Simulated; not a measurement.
Relaxation of a periodic cell of 24 atoms, H₂SO₃ (packed as 4 H2O + 4 SO2, density as packed 1.01 g/cm³ with natural masses), to a largest force component of 0.3 eV/Å in at most 15 steps.

Level of theory: DFT r2SCAN-D3(BJ), scalar-relativistic, plane waves, PAW. Settings: accuracy low, cutoff 500 eV, k mesh 1x1x1, fermi-dirac smearing 0.05 eV, no spin polarisation.

```xyz
24
Lattice="8.1473 0.0000 0.0000 0.0000 8.1473 0.0000 0.0000 0.0000 8.1473" Properties=species:S:1:pos:R:3
O 7.557 0.790 7.139
H 7.408 1.721 6.919
H 6.849 0.322 6.673
O 4.546 2.645 1.050
H 4.725 2.053 1.796
H 4.817 2.133 0.274
O 7.621 4.478 5.248
H 7.794 5.430 5.195
H 6.667 4.404 5.094
O 2.372 4.665 7.923
H 2.896 5.459 8.104
H 3.012 4.040 7.553
S 2.258 0.755 3.429
O 1.657 1.960 4.036
O 3.699 0.735 3.108
S 2.111 6.926 5.902
O 0.908 6.475 6.631
O 2.831 5.984 5.021
S 7.444 6.254 0.676
O 7.680 5.638 1.998
O 6.742 5.490 -0.375
S 5.087 2.421 5.631
O 5.429 2.523 4.198
O 4.552 3.598 6.343
```

Q: Where does it end, and by what steps?

A: It did not converge within its limit. Limits of this set-up: coarse k mesh, low accuracy level. After 14 steps the energy has fallen by 2.767 eV; O1 moved furthest, 1.46 Å.

| step | energy less start (eV) | largest force component (eV/Å) | accepted |
| --- | --- | --- | --- |
| 0 | 0.0000 | 2.498 | yes |
| 1 | -0.6112 | 2.268 | yes |
| 2 | -0.8762 | 3.280 | yes |
| 3 | -1.3339 | 2.775 | yes |
| 4 | -1.6800 | 2.217 | yes |
| 5 | -1.8941 | 1.528 | yes |
| 6 | -2.0659 | 0.933 | yes |
| 7 | -2.1997 | 0.773 | yes |
| 8 | -2.3283 | 0.735 | yes |
| 9 | -2.4312 | 0.745 | yes |
| 10 | -2.5004 | 0.934 | yes |
| 11 | -2.5522 | 1.171 | yes |
| 12 | -2.6290 | 0.904 | yes |
| 13 | -2.7194 | 0.557 | yes |
| 14 | -2.7675 | 0.445 | yes |

```xyz
24
Lattice="8.1473 0.0000 0.0000 0.0000 8.1473 0.0000 0.0000 0.0000 8.1473" Properties=species:S:1:pos:R:3
O 6.610 1.864 6.831
H 7.090 2.651 6.465
H 7.129 1.093 6.576
O 4.420 2.816 1.323
H 4.994 2.900 2.097
H 5.010 2.555 0.604
O 7.715 3.951 5.600
H 8.005 4.827 5.888
H 7.284 4.087 4.748
O 2.522 4.746 7.962
H 3.122 4.815 8.719
H 2.977 4.109 7.386
S 2.760 0.889 2.230
O 2.427 1.610 3.442
O 3.796 -0.108 2.338
S 2.223 6.624 6.375
O 0.776 6.587 6.507
O 2.775 5.959 5.227
S 7.257 6.108 1.128
O 7.379 5.275 2.299
O 6.243 5.781 0.162
S 4.667 2.085 5.339
O 5.379 2.541 4.162
O 4.101 3.132 6.159
```

The run took 4.6 min on 1 thread of Arm Neoverse V2 (shared host), peak memory 0.86 GiB.
